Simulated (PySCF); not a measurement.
# A survey of ¹⁹F NMR shifts

[PySCF 2.14: geometry: GFN2-xTB; PBE0/pcSseg-1 with gauge-including orbitals; no relativistic terms; one computed conformer; no solvent; equivalent nuclei averaged]

Shieldings were converted by a linear fit to measured shifts: ¹⁹F: δ = 146.13 − 0.903σ +14.6 on sp3 carbon (rms 6.0 ppm, 223 shifts, 7.0 ppm with the 5 outliers that the fit left out vs CFCl3, solution or neat liquid). A few per cent of atoms miss by over 2 rms, more outside the fitted compound classes.

(1) Give the ¹⁹F shifts of `FCC[C@@]1(F)C=COC1`, `C=C[C@@H](C)[C@@H](F)C(=O)F`, `F[C@@H]1C[C@H]1CO[C@@H]1OC[SiH2]1`, `C#CCn1ccpc1F`, `C/C(=C\F)[C@H]1CCO[SiH2]O1`.

(2) Order these by ¹⁹F shift, lowest first.
A. C=C/C=C\c1cc(F)cs1
B. CC(=O)/C=C(\CCF)[SiH2]O
C. CC(C)C1=C(F)C[P@H](=O)C1

## Answers

(1) 
```tsv
compound	environment	δ (ppm)
[F:1][CH2:2][CH2:3][C@@:4]1([F:5])[CH:6]=[CH:7][O:8][CH2:9]1	F5: fluorine on an sp3 carbon	-129.3
[F:1][CH2:2][CH2:3][C@@:4]1([F:5])[CH:6]=[CH:7][O:8][CH2:9]1	F1: fluorine on an sp3 carbon	-217.5
[CH2:1]=[CH:2][C@@H:3]([CH3:4])[C@@H:5]([F:6])[C:7](=[O:8])[F:9]	F9: fluorine bonded to C	21.8
[CH2:1]=[CH:2][C@@H:3]([CH3:4])[C@@H:5]([F:6])[C:7](=[O:8])[F:9]	F6: fluorine on an sp3 carbon	-206.4
F[C@@H]1C[C@H]1CO[C@@H]1OC[SiH2]1	fluorine on an sp3 carbon	-207.8
C#CCn1ccpc1F	aryl fluorine	-117.4
C/C(=C\F)[C@H]1CCO[SiH2]O1	vinylic fluorine	-138.6
```

(2) B (-215.4 ppm, fluorine on an sp3 carbon), A (-133.8 ppm, aryl fluorine), C (-111.5 ppm, vinylic fluorine).

Run times: 8 timed runs behind this (PBE0/pcSseg-1 NMR shielding; inputs of 14 to 22 atoms) needed 32 s to 2.1 min of wall time each (median 70 s), on one thread of various Arm Neoverse processors (where recorded). Some hosts were shared with other jobs, which can slow a run.
